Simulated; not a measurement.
Ideal-gas functions of CH$_{4}$FGe (`[CH3][GeH][F]`) radical at 500 K and 1 bar, from a frequency run at PBE0-D4/def2-TZVP.

Molar mass 107.65 g/mol, point group C1 (symmetry number 1), electronic degeneracy 2, moments of inertia 36.025, 79.966, 109.54 u Å². Harmonic wavenumbers (cm⁻¹, unscaled): 106, 192, 523, 587, 661, 682, 781, 844, 1237, 1436, 1447, 2041, 3058, 3153, 3171.

Use S(trans) = R[1.5 ln M + 2.5 ln T − 1.1517]; rotational temperatures θ = 24.2544 K / I; S(rot) = R[ln(√π/σ · √(T³/θAθBθC)) + 1.5]; for each mode x = 1.438777 ν̃/T, S = R[x/(eˣ − 1) − ln(1 − e⁻ˣ)] and H = RT x/(eˣ − 1); 1 cm⁻¹ = 0.0119627 kJ/mol; R = 8.31446 J/(mol·K).

Task: By hand: the entropy, in J/(mol·K).

Result: Translation 178.0. Rotation: θ = 0.6733, 0.3033, 0.2214 K, giving 107.6. Vibration, mode by mode: 18.22, 13.35, 5.66, 4.88, 4.12, 3.93, 3.14, 2.72, 1.11, 0.69, 0.68, 0.16, 0.01, 0.01, 0.01, in all 58.7. Electronic 5.8. Sum 350.1 J/(mol·K).

Task: By hand: H − E and G − E in kJ/mol, counted from the electronic energy.

Result: Zero-point energy ½ × 19919 × 0.0119627 = 119.1; thermal vibration 15.9; translation, rotation and pV give 4 RT = 16.6. H − E = 151.6 kJ/mol, and G − E = 151.6 − 500 × 350.1/1000 = -23.5 kJ/mol.

Vibration gives 17 % of the entropy, 18.2 J/(mol·K) of it from the mode under 150 cm⁻¹: soft modes count most, and the harmonic formula is weakest for them. The sum counts one conformer and one mirror image; others add a mixing term.

Wall times of runs on this molecule (7 atoms): PBE0-D4/def2-TZVP relaxation, 8 s; PBE0-D4/def2-TZVP vibrational analysis, 36 s. They ran on 4 threads of Intel Xeon Platinum 8581C. The hosts were shared, and the program was a development build.
